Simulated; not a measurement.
Results of a calculation; reference values are marked as such.
Numerical settings for neutral rutherfordium, [Rn] 5f14 6d2 7s2. Level of theory: Dirac Kohn-Sham, BLYP, spin-unpolarised, spherical densities, finite nucleus; open shells fill j = l - 1/2 first; Fermi nuclear charge, rms radius 5.95 fm (estimated from 0.836 A^(1/3) + 0.57 fm) (a radial shooting solver on a logarithmic mesh with Libxc functionals). The defaults (mesh step 0.008 in ln r, mesh end at 40 bohr or more with all orbitals vanishing there, Anderson mixing 0.5 over 9 steps, residual threshold near 1e-9 with the energy settled to 1e-9 hartree or 1e-11 of itself, here a cap of 83 iterations) give E = -38714.564 hartree and 6d3/2 at -2.295 eV in 15 iterations. Run on one thread of a shared host, so times are rough (Arm Neoverse V2): 0.21 s of CPU time, 0.21 s wall, 15 iterations on 2440 mesh points. Changes against that run (0 stands for a change within the tolerance of the run):

setting,iterations,converged,E (mhartree),e(6d3/2) (meV),CPU (s)
mesh step in ln r 0.005,16,yes,0,0,0.33
mesh step in ln r 0.03,15,yes,+0.0391,0,0.07
mesh step in ln r 0.05,15,yes,+0.878,-0.00645,0.05
mesh end (bohr) 12,15,yes,+0.157,+19.1,0.2
mesh end (bohr) 400,15,yes,0,0,0.21
residual threshold 0.01,11,yes,0,+0.0832,0.18
residual threshold 0.001,11,yes,0,+0.0832,0.18
mixing 1,15,yes,0,0,0.21
"linear mixing, mixing 0.8",83,no,+5.96e+04,-2.36e+05,2.5
"linear mixing, mixing 0.5",31,yes,0,0,0.34
mixing history 3,20,yes,0,0,0.24
iteration cap 8,8,no,+0.0327,-49.6,0.13

No run marked as converged misses the energy by more than 1 mhartree. A mesh that ends early acts as a hard wall.
